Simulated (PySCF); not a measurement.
This singlet lies 0.42 eV below the relaxed triplet at the level PBE-D3(BJ)/def2-TZVP // PBE-D3(BJ)/def2-SVP (PySCF).

```xyz
13

Ni     0.0605    -0.2765     0.0565
C      1.8986     0.1860    -1.2629
N      1.9295     0.1629     0.0678
N      0.8113    -0.4437    -1.7027
H      2.6726     0.6579    -1.9133
H      2.5769     0.7844     0.5568
H      0.5334    -0.3242    -2.6789
C     -1.9095    -0.1364     1.2527
N     -1.8192    -0.6672     0.0352
N     -0.7009    -0.0604     1.8057
H     -2.8584     0.1909     1.7399
H     -2.6193    -0.5911    -0.5960
H     -0.5759     0.5178     2.6391
```

Charge 0, multiplicity 1.

Give the Mulliken and meta-Löwdin atomic charges from TPSSh-D3(BJ)/def2-TZVP // PBE-D3(BJ)/def2-SVP (PySCF).


```tsv
atom	Mulliken (e)	meta-Löwdin (e)
Ni1	0.35	0.75
C2	0.14	0.13
N3	-0.42	-0.53
N4	-0.42	-0.53
H5	0.09	0.09
H6	0.21	0.23
H7	0.21	0.23
C8	0.14	0.13
N9	-0.42	-0.53
N10	-0.42	-0.53
H11	0.09	0.09
H12	0.21	0.23
H13	0.21	0.23
```
